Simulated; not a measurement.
`O=C1CC[SiH2]1`, relaxed with RKS PBE0-D4/def2-TZVP in the Gaussian-basis code of the program from a PBE-D4/def2-SVP geometry. The force threshold is 0.005 eV/Å; the program also tests the step.

Total charge 0; spin multiplicity 1.

Start:

```xyz
11

O    -1.603    1.627    1.109
C    -0.805    0.922    0.542
C     0.099   -0.196    1.120
C     0.527   -0.927   -0.187
Si   -0.140    0.502   -1.285
H    -0.419   -0.809    1.890
H     0.960    0.295    1.628
H     1.605   -1.166   -0.256
H    -0.043   -1.864   -0.346
H    -1.094    0.170   -2.405
H     0.914    1.445   -1.810
```

```json
{"step": "1", "energy (eV)": "-13125.4466", "largest force (eV/Å)": "0.979", "largest move (Å)": "0.000"}
{"step": "2", "energy (eV)": "-13125.4956", "largest force (eV/Å)": "0.189", "largest move (Å)": "0.028"}
{"step": "3", "energy (eV)": "-13125.5004", "largest force (eV/Å)": "0.138", "largest move (Å)": "0.017"}
{"step": "4", "energy (eV)": "-13125.5007", "largest force (eV/Å)": "0.039", "largest move (Å)": "0.008"}
{"step": "5", "energy (eV)": "-13125.5008", "largest force (eV/Å)": "0.011", "largest move (Å)": "0.003"}
{"step": "6", "energy (eV)": "-13125.5009", "largest force (eV/Å)": "0.044", "largest move (Å)": "0.009"}
{"step": "7", "energy (eV)": "-13125.5010", "largest force (eV/Å)": "0.023", "largest move (Å)": "0.005"}
{"step": "8", "energy (eV)": "-13125.5011", "largest force (eV/Å)": "0.043", "largest move (Å)": "0.017"}
{"step": "9", "energy (eV)": "-13125.5012", "largest force (eV/Å)": "0.012", "largest move (Å)": "0.014"}
{"step": "10", "energy (eV)": "-13125.5012", "largest force (eV/Å)": "0.006", "largest move (Å)": "0.006"}
{"step": "11", "energy (eV)": "-13125.5012", "largest force (eV/Å)": "0.004", "largest move (Å)": "0.004"}
```

End:

```xyz
11

O    -1.623    1.573    1.080
C    -0.812    0.898    0.522
C     0.112   -0.182    1.108
C     0.510   -0.931   -0.188
Si   -0.136    0.490   -1.264
H    -0.366   -0.779    1.889
H     0.971    0.328    1.561
H     1.565   -1.190   -0.261
H    -0.077   -1.841   -0.324
H    -1.060    0.196   -2.394
H     0.914    1.438   -1.728
```

It took 22 s on 4 threads of a server CPU on a shared host, with 0.49 GiB of host memory at the peak.

Hardware for the timed run behind this: 4 threads of virtual AMD Turin. The machine was shared, and the program was a development build.
